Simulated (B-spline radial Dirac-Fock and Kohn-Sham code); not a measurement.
# Relativistic shifts of the levels of Fr⁸⁰⁺

System: Fr⁸⁰⁺, [He] 2s2 2p3.

Both columns are ΔSCF binding energies of the configuration average from an atomic code on a B-spline grid: non-relativistic Hartree-Fock with a point nucleus, and Dirac-Fock with a finite nucleus and the Coulomb interaction alone, averaged over the two j levels with weights 2j+1.

| shell | Hartree-Fock (eV) | Dirac-Fock (eV) | shift (eV) | shift (%) |
| --- | --- | --- | --- | --- |
| 1s | 98964.8 | 111325.1 | +12360.25 | +12.49 |
| 2s | 23443.7 | 27158.0 | +3714.31 | +15.84 |
| 2p | 23165.0 | 24669.0 | +1504.00 | +6.49 |

Relativity binds 1s, 2s, 2p more strongly, among those listed most of all 2s in relative terms.

Values without a named source are computed, but for edge energies of neutral atoms, which are taken from tables.
